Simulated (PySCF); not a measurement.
Ground-state electric properties of a mixed set of molecules.

All values: B3LYP/def2-SVPD (PySCF) at PBE0-D3(BJ)/def2-SVP geometries, gas phase, one conformer each. Core orbitals are frozen in the response; Δα² is half the sum of the squared differences of the principal polarisabilities. Atoms past krypton carry effective core potentials. The calculation is non-relativistic apart from the core potentials, for germanium and bromine too.

(1) Rank by HOMO–LUMO gap, lowest first.
A. `[NH]=[W](=[NH])([OH])[OH]`
B. `Br[SiH2]OC1CC1`
C. `CC(C)[NH][Ge]([Cl])([Cl])[Cl]`
D. `CC[N](C)[Ge]([Cl])([Cl])[Cl]`

(2) Rank by polarisability anisotropy Δα, highest first.
A. Ge(NMeEt)Cl3 (`CC[N](C)[Ge]([Cl])([Cl])[Cl]`)
B. GeCl3(NHiPr), `CC(C)[NH][Ge]([Cl])([Cl])[Cl]`
C. `[Br:1][SiH2:2][O:3][CH:4]1[CH2:5][CH2:6]1` with Br1–Si2–O3–C4 -174°, Si2–O3–C4–C5 148°

(3) Rank by mean static polarisability, lowest first.
A. `Br[SiH2]OC1CC1`
B. `[NH]=[W](=[NH])([OH])[OH]`
C. `CC(C)[NH][Ge]([Cl])([Cl])[Cl]`

Answers

(1) D (5.15 eV), C (5.63 eV), A (6.28 eV), B (7.37 eV).

(2) C (4.12 Å³), B (2.38 Å³), A (1.85 Å³).

(3) B (9.75 Å³), A (12.71 Å³), C (17.10 Å³).

All values together:

```csv
SMILES,formula,μ (D),HOMO (eV),LUMO (eV),α (Å³),Δα (Å³),electrons,α per electron (Å³),ΔSCF removal energy (eV)
CC(C)[NH][Ge]([Cl])([Cl])[Cl],C3H8Cl3GeN,3.14,-7.45,-1.82,17.10,2.38,116,0.147,9.42
[NH]=[W](=[NH])([OH])[OH],H4N2O2W,1.02,-7.40,-1.12,9.75,1.88,108,0.090,9.56
Br[SiH2]OC1CC1,C3H7BrOSi,2.40,-7.71,-0.34,12.71,4.12,82,0.155,9.77
CC[N](C)[Ge]([Cl])([Cl])[Cl],C3H8Cl3GeN,2.96,-6.98,-1.83,17.20,1.85,116,0.148,–
```

Conformers: `CC(C)[NH][Ge]([Cl])([Cl])[Cl]`; `[NH]=[W](=[NH])([OH])[OH]` (singlet state); `[Br:1][SiH2:2][O:3][CH:4]1[CH2:5][CH2:6]1` with Br1–Si2–O3–C4 -174°, Si2–O3–C4–C5 148°; `CC[N](C)[Ge]([Cl])([Cl])[Cl]`.

A dash marks a removal energy that wasn't run or isn't settled.

Time and hardware: 4 timed runs behind this (TDDFT B3LYP/def2-SVPD; inputs of 9 to 16 atoms) took 94 s to 7.2 min of wall time each, on one thread of AMD EPYC (where recorded). Some hosts were shared with other jobs.
